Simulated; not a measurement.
Program: an electronic-structure code.

Input file:

```yaml
crystal:
  periodic: [false, false, false]
  atoms:
    - { symbol: B, position_ang: [-0.133909, -0.398646, -0.020027] }
    - { symbol: O, position_ang: [-0.206897, -0.891197, 1.253086] }
    - { symbol: H, position_ang: [-1.118394, -0.972708, 1.554032] }
    - { symbol: O, position_ang: [1.082572, -0.259892, -0.607551] }
    - { symbol: H, position_ang: [1.785386, -0.561958, -0.014523] }
    - { symbol: H, position_ang: [-1.105738, -0.094725, -0.653038] }
    - { symbol: "N", position_ang: [0.326697, 2.579598, 1.067516] }
    - { symbol: H, position_ang: [0.898464, 2.175837, 0.330881] }
    - { symbol: H, position_ang: [-0.591647, 2.728086, 0.658184] }
    - { symbol: H, position_ang: [0.214667, 1.847107, 1.763541] }
basis:
  gaussian: { orbitals: "6-31G*" }
hamiltonian:
  xc: pbe0
neb:
  order_check: false
  images: 5
  f_tol: 0.05
  max_iterations: 8
  final_atoms:
    - { symbol: B, position_ang: [0.30104599, 0.61680489, -0.3804559] }
    - { symbol: O, position_ang: [-0.44277976, -0.35171908, 2.48258597] }
    - { symbol: H, position_ang: [-1.35444968, -0.50694835, 2.20790736] }
    - { symbol: O, position_ang: [1.5559953, 0.11178639, -0.56322312] }
    - { symbol: H, position_ang: [1.53087249, -0.74308078, -1.00399136] }
    - { symbol: H, position_ang: [-0.68126781, 0.08128995, -0.82236849] }
    - { symbol: "N", position_ang: [0.16237943, 1.80802592, 0.37012441] }
    - { symbol: H, position_ang: [0.97334759, 2.3370639, 0.6603132] }
    - { symbol: H, position_ang: [-0.69361322, 2.33946472, 0.37610063] }
    - { symbol: H, position_ang: [5.79967069, 6.45881444, 8.00510829] }
  initial_path: idpp
```

Launched with:

```bash
$ dft run input.yaml --threads 1 --pin off --max-ram 2048MiB --backend cpu --events-out ev --progress --plain --runs-dir out
```

Task: What happens when this is run, and what is wrong with the input?

Result: One atom of the last end point was typed 6 Å (or 6 cell lengths) along each axis away from where it belongs. The program accepted the input, but its numbers aren't properties of this system. The calculation hadn't finished when its time ran out.

```
NEB end point (image 0): max|allowed force component| = 2.349e-2 eV/Å (the criterion of neb.relax_end_points is 1.000e-2)
WARN: NEB end point (image 6): max|allowed force component| = 5.938e-1 eV/Å (the criterion of neb.relax_end_points is 1.000e-2). That is over neb.f_tol: it is no minimum, so the barrier can be far off. Relax it first
NEB iter   1: max|band force component| = 5.036e0 eV/Å  barrier→ = 11.6894 eV  barrier← = 2.8112 eV  Δτ_max = 0.2000 Å  (809 SCF iters)
NEB iter   2: max|band force component| = 4.716e0 eV/Å  barrier→ = 10.2010 eV  barrier← = 1.3229 eV  Δτ_max = 0.2000 Å  (249 SCF iters)
NEB iter   3: max|band force component| = 4.506e0 eV/Å  barrier→ = 8.8782 eV  barrier← = 0.0000 eV  Δτ_max = 0.1014 Å  (214 SCF iters)
NEB iter   4: max|band force component| = 4.252e0 eV/Å  barrier→ = 8.8782 eV  barrier← = 0.0000 eV  Δτ_max = 0.1012 Å  (194 SCF iters)
NEB iter   5: max|band force component| = 1.996e0 eV/Å  barrier→ = 8.8782 eV  barrier← = 0.0000 eV  Δτ_max = 0.2000 Å  (182 SCF iters)
NEB iter   6: max|band force component| = 2.357e0 eV/Å  barrier→ = 8.8782 eV  barrier← = 0.0000 eV  Δτ_max = 0.1002 Å  (198 SCF iters)
Error: SIGTERM received: run cancelled behind 430 evaluations of the mean field
```

Cost: a run of the PBE0/6-31G* path search behind this (10 atoms in its input) was stopped at its time limit after 91 s of wall time on one thread of Arm Neoverse V2, with a peak memory of 0.14 GiB. The host was shared, and the program was a development build.
